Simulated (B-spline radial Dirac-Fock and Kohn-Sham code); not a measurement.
# Ionisation energies of polonium ions, computed and tabulated

The computed values come from a radial atomic solver: Dirac-Fock (average of configuration) total-energy differences with a finite nucleus, the Breit interaction including its frequency dependence, and self-energy and vacuum-polarisation corrections. Each value is the difference of the configuration-average energies of two neighbouring ions in their tabulated ground configurations. No correlation. NIST's values refer to the lowest levels; many for high charge states are themselves semi-empirical or theoretical. Where a p, d or f shell is open in either ion the computed value averages over both j values and all terms, while the table refers to the lowest levels; that difference holds spin-orbit splitting (largest in heavy or highly charged ions), term energies where several electrons share open shells, and correlation, and it can reach 10 % or more.

```csv
ion,configuration,computed (eV),NIST (eV),kind,NIST − computed (eV)
Po³⁰⁺,[Kr] 4d10 4f8,1113.6,1120 ± 60,theoretical,+6.38
Po³¹⁺,[Kr] 4d10 4f7,1172.2,1180 ± 60,theoretical,+7.76
Po³²⁺,[Kr] 4d10 4f6,1232.0,1250 ± 60,theoretical,+18.04
Po³³⁺,[Kr] 4d10 4f5,1292.7,1320 ± 70,theoretical,+27.25
Po³⁴⁺,[Kr] 4d10 4f4,1354.6,1380 ± 70,theoretical,+25.39
Po³⁵⁺,[Kr] 4d10 4f3,1417.5,1440 ± 70,theoretical,+22.48
Po³⁶⁺,[Kr] 4d10 4f2,1481.5,1510 ± 70,theoretical,+28.50
Po³⁷⁺,[Kr] 4d10 4f1,1546.5,1570 ± 70,theoretical,+23.48
Po³⁸⁺,[Kr] 4d10,1878.1,1865 ± 4,theoretical,-13.06
```

Question: Where in this range is the largest relative jump, and why?

Answer: From Po³⁷⁺ (1546.5 eV) to Po³⁸⁺ (1878.1 eV), a factor of 1.21. The configuration goes from [Kr] 4d10 4f1 to [Kr] 4d10, so the next electron comes out of a deeper subshell.
